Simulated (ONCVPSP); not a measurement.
# Configuration tests for Zn (ONCV)

ONCVPSP 4.0.1 input, shortened (lines: element, Z, core and valence counts, functional; n l f; lmax; l rc ep ncon nbas qcut; lloc lpopt rc5 dvloc0; l nproj debl; icmod fcfact rcfact), LDA (Perdew-Zunger), scalar-relativistic:

```
  Zn 30.00    5    2        3      upf
    1    0    2.00
    2    0    2.00
    2    1    6.00
    3    0    2.00
    3    1    6.00
    3    2   10.00
    4    0    2.00
    2
    0    1.80    0.00    4    7    2.90
    1    1.95    0.43    5    9    3.90
    2    1.15    0.00    5    9   14.90
    4    5    1.00    6.00
    0    1    0.60
    1    2    3.70
    2    3    2.90
    3    2.50    1.40
```

Energies are relative to the spin-unpolarised reference configuration 3d10 4s2; without spin polarisation the order of configurations can differ from experiment. Not all tests gave a result: 1 of 4 tests not solved or not reliable.

```
valence configuration  charge  ΔE all-electron (eV)  error AE − PS (meV)
             3d10 4s1      +1                10.190                  +11
             3d10 4s0      +2                28.959                  -15
         3d10 4s0 4p1      +1                16.614                 +1.6
```

Levels in the configuration 3d10 4s0:

```
level  all-electron (eV)  pseudo (eV)
   3d            -31.222      -31.081
```

Note: ghosts flagged at negative energy: s at -2.38 eV; no localised positive-energy state flagged. A true bound ghost makes a file unfit for plane-wave use.

Cost: the ONCVPSP run behind this took 3 s on one thread (processor not recorded).
